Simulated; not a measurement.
Reactions of CH$_{8}$BNSi (`CB[SiH2]N`).

Gas-phase electronic energies from the program, PBE0-D4/def2-TZVP geometries. CBS: MP2 limit from def2 TZ/QZ plus the TZ coupled-cluster correction, frozen cores. This one scheme is used for every species. DFT in def2-TZVPP. Triplets are unrestricted, without spin–orbit coupling. Each species was taken in one conformer, which may not be the lowest.

| reaction | MP2/CBS(def2) (eV) | B2PLYP (eV) | r2SCAN-D4 (eV) | CCSD(T)/CBS(def2) (eV) |
| --- | --- | --- | --- | --- |
| `CB[SiH2]N` + `BN[SiH2]F` → `BN(C)[SiH2]F` + `B[SiH2]N` | 0.90 | 0.89 | 0.94 | 0.87 |
| `CB[SiH2]N` + H₂O → `CB[SiH2]O` + NH₃ | -0.40 | -0.46 | -0.45 | -0.41 |
| `CB[SiH2]N` → `BCN[SiH3]` | 0.64 | 0.63 | 0.71 | 0.67 |
| `CB[SiH2]N` + H₂S → `CB[SiH2]S` + NH₃ | -0.26 | -0.18 | -0.25 | -0.23 |
| `CB[SiH2]N` → `CBN` + `[SiH2]` | 1.34 | 1.08 | 1.37 | 1.18 |
| `CB[SiH2]N` → `BC` + `N[SiH]` | 1.46 | 1.25 | 1.52 | 1.37 |
| `CB[SiH2]N` + H₂ → `CB[SiH3]` + NH₃ | 0.26 | 0.16 | 0.20 | 0.19 |
| `CB[SiH2]N` → `B[SiH2]N` + `[CH2]` (triplet) | 5.17 | 4.94 | 4.85 | 5.03 |
| `CB[SiH2]N` + `O=C(O)O` → `CBOC(=O)O` + `N[SiH3]` | -1.51 | -1.52 | -1.43 | -1.47 |

Largest T1 diagnostic: 0.015, for `N[SiH]`.

Wall times of runs on species here (2 to 12 atoms): PBE0-D4/def2-TZVPP single point (20 runs), 0.05 to 4.1 s each; PBE0-D4/def2-TZVP vibrational analysis (18 runs), 0.15 s to 3.1 min each. They ran on 2 to 4 threads of various AMD EPYC, Arm Neoverse and Intel Xeon processors (where recorded). Some hosts were shared with other jobs. The program was a development build.
